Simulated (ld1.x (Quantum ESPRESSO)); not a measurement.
## Logarithmic derivatives: Pa, PAW

ld1.x (Quantum ESPRESSO) 7.5 input, shortened:

```
&input
   title='Pa', zed=91., rel=2, dft='PBESOL', iswitch=3,
   config='[Rn] 5f2 6d1 7s2 7p0', rel_dist='average'
 /
 &inputp
   pseudotype=3, lpaw=.true., tm=.true., lloc=-1, rcloc=1.90,
   nlcc=.true., rcore=0.95,
   which_augfun='PSQ', rmatch_augfun_nc=.true.
 /
8
6S  1  0   2.00   0.00  1.90  2.20  0.0
7S  2  0   2.00   0.00  1.90  2.20  0.0
6P  2  1   6.00   0.00  2.60  3.25  0.0
7P  3  1   0.00   0.00  2.60  3.25  0.0
6D  3  2   1.00   0.00  3.30  4.45  0.0
6D  3  2   0.00   0.25  3.30  4.45  0.0
5F  4  3   2.00   0.00  1.05  1.35  0.0
5F  4  3   0.00   2.40  1.05  1.35  0.0
 &test
   configts(1)='5f2 6s2 6p6 6d1 7s2 7p0'
 /
```

Open shells are filled in proportion to 2j + 1 (rel_dist='average').

The phase is arctan(r·u′/u) with u = r·R(r), unwrapped; energies in Ry, scanned from -5 to 5 Ry. A pole is an energy at which the radial function vanishes at the test radius. The pseudo phase is shifted by a multiple of π to meet the all-electron one at the reference energy, and phase errors are pseudo minus all-electron; the curves can meet again beyond the range given. Levels narrower than the energy grid can be missing from the lists of poles.

Problem. For each channel, where are the poles, and over which energies does the pseudopotential scatter like the atom?

Solution.

```tsv
channel	radius (bohr)	reference energy (Ry)	poles, all-electron	poles, pseudo	unbroken range about the reference energy with phases within 0.05 rad	phase error 1 Ry above the reference energy (rad)
s	4.87	-0.31	-3.35, 0.04, 2.51	-3.35, 0.04, 1.34, 2.59	below 0.9	-0.008
p1/2	4.87	-0.12	-2.09, 0.49, 3.11	-2.09, 0.44, 2.33	-1.5 to 0.7	-0.100
p3/2	4.87	-0.07	-1.48, 0.76, 3.55	-1.68, -1.48, 0.65, 2.23	-1.6 to 0.8	-0.084
d3/2	4.87	-0.20	-0.07, 1.76, 4.80	-0.08, 0.78, 4.89	-0.2 to 0.4	-0.925
d5/2	4.87	-0.16	-0.01, 1.84, 4.92	-0.02, 0.83, 4.77	-0.9 to 0.5	-1.049
f5/2	4.87	-0.20	-0.18, 1.33, 3.63	-0.18, 1.33, 3.63	the whole range	+0.000
f7/2	4.87	-0.14	-0.13, 1.35, 3.66	-0.13, 1.35, 3.66	the whole range	+0.000
```

The ghost test of this file was not conclusive.

Phases in the s channel:

| E (Ry) | all-electron | pseudo |
| --- | --- | --- |
| -5.00 | 1.475 | 1.475 |
| -4.48 | 1.469 | 1.469 |
| -3.96 | 1.462 | 1.462 |
| -3.44 | 1.453 | 1.453 |
| -2.92 | -1.700 | -1.700 |
| -2.40 | -1.716 | -1.716 |
| -1.88 | -1.741 | -1.741 |
| -1.36 | -1.785 | -1.785 |
| -0.84 | -1.910 | -1.910 |
| -0.32 | -4.037 | -4.037 |
| 0.20 | -4.786 | -4.787 |
| 0.72 | -5.032 | -5.042 |
| 1.24 | -7.022 | -7.436 |
| 1.76 | -7.709 | -10.816 |
| 2.28 | -7.823 | -10.954 |
| 2.80 | -7.887 | -11.020 |
| 3.32 | -7.957 | -11.085 |
| 3.84 | -8.130 | -11.223 |
| 4.36 | -10.247 | -12.936 |
| 4.88 | -10.842 | -13.961 |

The run behind this needed 3.4 s (wall time) on one thread (processor not recorded).
